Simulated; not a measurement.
`C/C(F)=C/Br` and `C/C(F)=[CH]\[ZnH]` differ in one atom or group (the configuration at the double bond changes too).

PBE0-D4/def2-TZVP geometries, multiplicity 1.

Scalar relativity is left out up to krypton.

| property | `C/C(F)=C/Br` |
| --- | --- |
| HOMO energy (ωB97M-V/def2-TZVPP) / eV | -9.16 |
| HOMO energy (B3LYP/def2-TZVPP) / eV | -6.79 |
| HOMO energy (PBE/def2-TZVPP) / eV | -5.82 |
| size of the dipole moment (PBE/def2-TZVPP) / D | 2.50 |
| HOMO–LUMO gap (PBE0/def2-TZVPP) / eV | 7.15 |
| HOMO–LUMO gap (PBE/def2-TZVPP) / eV | 4.99 |

Question: What does the change do to each property? (An estimate is asked.)

Answer: the program gave:
```tsv
property	`C/C(F)=[CH]\[ZnH]`	shift
HOMO energy (ωB97M-V/def2-TZVPP) / eV	-9.44	-0.28
HOMO energy (B3LYP/def2-TZVPP) / eV	-7.02	-0.23
HOMO energy (PBE/def2-TZVPP) / eV	-6.08	-0.26
size of the dipole moment (PBE/def2-TZVPP) / D	0.95	-1.55
HOMO–LUMO gap (PBE0/def2-TZVPP) / eV	6.45	-0.70
HOMO–LUMO gap (PBE/def2-TZVPP) / eV	4.53	-0.46
```

With PBE0 the HOMO falls by 0.22 eV and the LUMO falls by 0.92 eV, so the gap narrows by about 0.70 eV. PBE moves the HOMO by -0.26 eV and ωB97M-V by -0.28 eV. Dipoles are sizes alone; their direction can turn.

B3LYP here is the variant with VWN-RPA as its local correlation; programs differ in this.

Spin–orbit coupling is left out; it splits and shifts lone-pair levels of the heavy atoms by tenths of an eV.

Positive LUMOs are unbound, so they and the gaps depend on the basis.

Wall times of runs on species here (9 to 10 atoms): PBE0-D4/def2-TZVPP single point (2 runs), 2.6 to 4.1 s each; wB97M-V/def2-TZVPP single point (2 runs), 10 to 15 s each; PBE0-D4/def2-TZVP relaxation (2 runs), 22 to 33 s each. They ran on 4 threads of Arm Neoverse V1. The hosts were shared, so the times are rough. The program was a development build.
